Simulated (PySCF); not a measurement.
Molfile (atoms numbered from 1):
```
C4H10FNSi
     RDKit          3D

 17 16  0  0  0  0  0  0  0  0999 V2000
   -0.8342    1.3963   -0.0807 C   0  0  0  0  0  0  0  0  0  0  0  0
   -0.7708   -0.0397    0.0290 N   0  0  0  0  0  0  0  0  0  0  0  0
   -2.1856   -0.9937    0.2236 Si  0  0  0  0  0  4  0  0  0  0  0  0
    0.4747   -0.5806   -0.4637 C   0  0  0  0  0  0  0  0  0  0  0  0
    1.6064   -0.2587    0.4698 C   0  0  0  0  0  0  0  0  0  0  0  0
    2.7718    0.2436    0.1099 C   0  0  0  0  0  0  0  0  0  0  0  0
    3.0745    0.5136   -1.1744 F   0  0  0  0  0  0  0  0  0  0  0  0
    0.0208    1.8533    0.4251 H   0  0  0  0  0  0  0  0  0  0  0  0
   -0.8223    1.7207   -1.1287 H   0  0  0  0  0  0  0  0  0  0  0  0
   -1.7486    1.7588    0.3813 H   0  0  0  0  0  0  0  0  0  0  0  0
   -3.0009   -1.1618   -0.9919 H   0  0  0  0  0  0  0  0  0  0  0  0
   -1.7054   -2.3021    0.6662 H   0  0  0  0  0  0  0  0  0  0  0  0
   -2.9850   -0.3105    1.2406 H   0  0  0  0  0  0  0  0  0  0  0  0
    0.3796   -1.6674   -0.5336 H   0  0  0  0  0  0  0  0  0  0  0  0
    0.7003   -0.1931   -1.4663 H   0  0  0  0  0  0  0  0  0  0  0  0
    1.4225   -0.4472    1.5158 H   0  0  0  0  0  0  0  0  0  0  0  0
    3.5950    0.4804    0.7681 H   0  0  0  0  0  0  0  0  0  0  0  0
  1  2  1  0
  2  3  1  0
  2  4  1  0
  4  5  1  0
  5  6  2  0
  6  7  1  0
  1  8  1  0
  1  9  1  0
  1 10  1  0
  3 11  1  0
  3 12  1  0
  3 13  1  0
  4 14  1  0
  4 15  1  0
  5 16  1  0
  6 17  1  0
M  END
```

PySCF calculation with NMR shieldings at PBE0/pcSseg-1/GIAO and geometry from GFN2-xTB; gas phase, non-relativistic Hamiltonian, one computed conformer, equivalent nuclei averaged.

List the cross peaks expected in HSQC, COSY and HMBC spectra.

## Answers



HSQC (one-bond C–H):
```tsv
δH	δC
6.97 (H17)	159.8 (C6)
4.89 (H16)	120.8 (C5)
3.65 (H14/H15)	48.6 (C4)
2.62 (H8/H9/H10)	37.8 (C1)
```

COSY cross peaks (H two or three bonds apart, from the bond graph; peaks can be absent where the dihedral angle is near 90°):
```tsv
δH	δH
6.97 (H17)	4.89 (H16)
4.89 (H16)	3.65 (H14/H15)
```

HMBC (two and three bonds, from the bond graph):
```tsv
δH	δC
6.97 (H17)	120.8 (C5), 48.6 (C4)
4.89 (H16)	159.8 (C6), 48.6 (C4)
4.74 (H11/H12/H13)	48.6 (C4), 37.8 (C1)
3.65 (H14/H15)	159.8 (C6), 120.8 (C5), 37.8 (C1)
2.62 (H8/H9/H10)	48.6 (C4)
```

Referencing at the same level of theory: TMS for 1H (σref 31.72), 13C (σref 186.93).

Short H···H contacts in this conformer between protons four or more bonds apart (candidates for NOE cross peaks, intensity ∝ r⁻⁶): H9···H15 2.47 Å, H12···H14 2.49 Å, H10···H13 2.56 Å.

Shifts are as computed. Against solution values, carbons near 30 ppm lie about +3 ppm off and those near 130 ppm about +5 ppm. Of 1211 compounds with measured shifts, 218 miss one by over three times the rms of a fit or turn the order of signals round; such compounds aren't used in these exercises.

The PBE0/pcSseg-1 NMR shielding run behind this (17 atoms in its input) took 46 s on one thread of Arm Neoverse N1, with a peak memory of 0.74 GiB. The host was shared with other jobs, which can slow a run.
